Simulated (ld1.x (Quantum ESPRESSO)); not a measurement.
## LDA (PZ) ultrasoft dataset for cerium (Ce), scalar-relativistic all-electron reference.

cerium, ultrasoft, made with ld1.x (Quantum ESPRESSO) 7.5 (LDA (PZ), scalar-relativistic). Core [Kr] 4d10, reference 4f1 5s2 5p6 5d2 6s1 6p0. Waves: 5s (bound): rcut 2.55, rcutus 3.10 bohr; 6s (bound): rcut 2.55, rcutus 3.10 bohr; 5p (bound): rcut 2.60, rcutus 2.80 bohr; 6p (bound, empty): rcut 2.60, rcutus 2.80 bohr; 5d (bound): rcut 2.75, rcutus 3.10 bohr; 5d channel at 0.25 Ry: rcut 2.75, rcutus 3.10 bohr; 4f (bound): rcut 1.25, rcutus 1.70 bohr; 4f channel at 0.05 Ry: rcut 1.25, rcutus 1.70 bohr. Local part: all-electron potential smoothed inside 1.84 bohr (lloc = -2). Core correction: none. Augmentation charge: built from norm-conserving waves at rcut, not smoothed further.

Is the overlap operator S = 1 + Σ q|β⟩⟨β| positive definite (Bessel basis up to 400 Ry)?

No: its lowest eigenvalue is -0.035, in the s channel, so the generalised eigenproblem breaks down once the basis is large enough.

Its largest configuration-test error is -1168 meV (4f1 5s2 5p6 5d1 6s2 6p0), which is poor. Test run stopped at test 2 of 9 (negative rho).

A Bessel basis up to 400 Ry misses an occupied level by 0.81 Ry, so cutoffs and ghosts were not judged. Its overlap operator is not positive definite in a basis up to 400 Ry (lowest eigenvalue s -0.03), so the file is unfit for use: the generalised eigenproblem breaks down once the basis is large enough, and its test numbers describe a broken file. The potential misses its own reference levels by up to 1.0 eV, so it is not fit for use.

Cost: the calculation behind this took 1.4 s of wall time on one thread (processor not recorded).
